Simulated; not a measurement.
A set of 12 reactions (group exchange), with CCSD(T)/CBS values in kJ/mol:

| reaction | ΔE |
| --- | --- |
| `OP(O)[SeH]` + `C=O` → `O=C[SeH]` + `OPO` | 29.9 |
| `OBN[SiH3]` + `OCO` → `OC(O)[SiH3]` + `NBO` | 76.3 |
| `O=C[CH2][GeH3]` + `C=NC(F)OC` → `C=N[CH](F)[GeH3]` + `COCC=O` | 79.5 |
| `Cl[SiH2][S][GeH3]` + `[OH][SnH3]` → `[OH][SnH2][SiH2]Cl` + `[SH][GeH3]` | 45.1 |
| `O=C[CH2][GeH3]` + `BOC` → `B[O][GeH3]` + `CCC=O` | -78.0 |
| `BO[CH2][GeH3]` + `C#C[SiH3]` → `[SiH3]C#[C][GeH3]` + `BOC` | -44.3 |
| `[SiH3][Al]([Cl])[Cl]` + `C=N[SiH2]Cl` → `C=N[SiH]([SiH3])Cl` + `[Cl][AlH][Cl]` | 12.1 |
| `BC#CBO` + `CC` → `CCBO` + `BC#C` | 57.7 |
| `NBCCN` + `CC(=N)Cl` → `N=C(Cl)BN` + `CCCN` | 0.2 |
| `N=C(O)[CH2][SnH3]` + `COC(=N)O` → `CO[C](=N)[SnH3]` + `N=C(O)CO` | 89.8 |
| `[SiH3][GaH2]` + `O[SiH2][SiH3]` → `O[SiH]([SiH3])[GaH2]` + SiH₄ | -0.1 |
| `N/C=C/[SiH3]` + `Br/C=C/I` → `N/C=C\[SiH2]I` + `C=CBr` | -141.1 |

Isolated molecules relaxed with PBE0-D4/def2-TZVP; ΔE leaves out vibrations. CCSD(T)/CBS adds triple-zeta CCSD(T) − MP2 to the extrapolated MP2 energy (def2 sets, frozen cores). This one scheme is used for every species. Double bonds are as drawn, so ΔE can hold a change between cis and trans. DFT in def2-TZVPP. B3LYP here is the variant with VWN-RPA as its local correlation; programs differ in this. Elements past krypton have def2 core potentials. For Br, Ga, Ge, I, Se, Sn outer-core shells are correlated without core-valence functions, which leaves a few kJ/mol of doubt a bond. Scalar relativity is left out up to krypton. One conformer a species, not always the lowest.

Give the mean, mean absolute and largest difference (level minus CCSD(T)/CBS, kJ/mol) for: PBE0-D4, B3LYP-D4, r2SCAN, B3LYP, HF/def2-TZVPP, MP2/def2-TZVPP, SCS-MP2/def2-TZVPP, CCSD/def2-TZVPP, CCSD(T)/def2-TZVPP, HF/def2-QZVPP, MP2/def2-QZVPP, SCS-MP2/def2-QZVPP, HF/CBS(def2), MP2/CBS(def2). (An estimate is asked.)

The program gave:
| level | mean | mean absolute | largest |
| --- | --- | --- | --- |
| PBE0-D4 | 0.4 | 3.7 | 7.4 |
| B3LYP-D4 | -0.8 | 3.3 | 10.5 |
| r2SCAN | 0.9 | 3.9 | 12.2 |
| B3LYP | -0.7 | 5.0 | 12.4 |
| HF/def2-TZVPP | 2.0 | 7.4 | 15.1 |
| MP2/def2-TZVPP | 1.2 | 4.2 | 8.3 |
| SCS-MP2/def2-TZVPP | 0.5 | 4.0 | 8.8 |
| CCSD/def2-TZVPP | 0.4 | 2.6 | -6.1 |
| CCSD(T)/def2-TZVPP | 0.2 | 2.3 | 7.2 |
| HF/def2-QZVPP | 1.9 | 7.3 | 15.9 |
| MP2/def2-QZVPP | 1.1 | 3.3 | 7.3 |
| SCS-MP2/def2-QZVPP | 0.3 | 2.9 | -6.5 |
| HF/CBS(def2) | 1.9 | 7.3 | 16.0 |
| MP2/CBS(def2) | 1.1 | 3.3 | 7.5 |

The largest T1 diagnostic in the set is 0.016, for `BC#CBO` (customary mark 0.02).

CCSD(T)/CBS is a level of theory with its own doubt, and the functionals carry their triple-zeta basis error, so these figures describe this set and don't rank the functionals.

Wall-clock times of runs on species here (4 to 14 atoms): PBE0-D4/def2-TZVPP single point (46 runs), 0.35 to 7 s each on 2 to 4 threads; B3LYP-D4/def2-TZVPP single point (46 runs), 0.5 to 12 s each on 2 to 4 threads; CCSD(T)/def2-QZVPP single point (7 runs), 3.1 s to 4.8 min each on 2 to 4 threads, plus one NVIDIA H100 GPU for 2 of the runs; PBE0-D4/def2-TZVP relaxation (46 runs), 2 s to 3.1 min each on 2 to 4 threads; CCSD(T)/def2-TZVPP single point (46 runs), 1 s to 9.5 min each on 2 to 4 threads, plus one NVIDIA H100 GPU for one of the runs; PBE0-D4/def2-TZVP vibrational analysis (34 runs), 4 s to 4 min each on 2 to 4 threads. They ran on various AMD EPYC, Arm Neoverse and Intel Xeon processors (where recorded). Some hosts and some GPUs were shared, and the program was a development build.
